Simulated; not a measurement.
Values are calculated unless marked as measured or tabulated.
Cm1.125+, configuration [Xe] 4f14 5d10 5f7 6s1.875 6p6 7s2 (fractional occupations, a model configuration). Level of theory: Dirac Kohn-Sham, PBE, spin-unpolarised, spherical densities, point nucleus; open shells fill j = l - 1/2 first (a radial shooting solver on a logarithmic mesh with Libxc functionals).

Unscreened Slater integrals over Kohn-Sham orbitals (eV). Large and small components are both included.

\begin{tabular}{lr}
integral & value \\ \hline
F0(7s1/2,7s1/2) & 7.1399 \\
F0(7s1/2,5f7/2) & 8.9677 \\
G3(7s1/2,5f7/2) & 0.57757 \\
F0(7s1/2,5f5/2) & 8.9925 \\
G3(7s1/2,5f5/2) & 0.54246 \\
F0(7s1/2,6p3/2) & 8.6401 \\
G1(7s1/2,6p3/2) & 1.0908 \\
F0(5f7/2,5f7/2) & 20.086 \\
F2(5f7/2,5f7/2) & 9.8720 \\
F4(5f7/2,5f7/2) & 6.4065 \\
F6(5f7/2,5f7/2) & 4.6890 \\
F0(5f7/2,5f5/2) & 20.371 \\
F2(5f7/2,5f5/2) & 10.023 \\
F4(5f7/2,5f5/2) & 6.5093 \\
G2(5f7/2,5f5/2) & 10.010 \\
G4(5f7/2,5f5/2) & 6.5022 \\
G6(5f7/2,5f5/2) & 4.7613 \\
F0(5f7/2,6p3/2) & 15.906 \\
F2(5f7/2,6p3/2) & 6.9751 \\
G2(5f7/2,6p3/2) & 4.5887 \\
G4(5f7/2,6p3/2) & 3.3781 \\
F0(5f5/2,5f5/2) & 20.668 \\
F2(5f5/2,5f5/2) & 10.188 \\
F4(5f5/2,5f5/2) & 6.6234 \\
F0(5f5/2,6p3/2) & 16.034 \\
F2(5f5/2,6p3/2) & 6.9224 \\
G2(5f5/2,6p3/2) & 4.4115 \\
G4(5f5/2,6p3/2) & 3.2698 \\
F0(6p3/2,6p3/2) & 14.083 \\
F2(6p3/2,6p3/2) & 7.6929 \\
\end{tabular}

Cost: the calculation behind this took 0.25 s on one thread (processor not recorded).
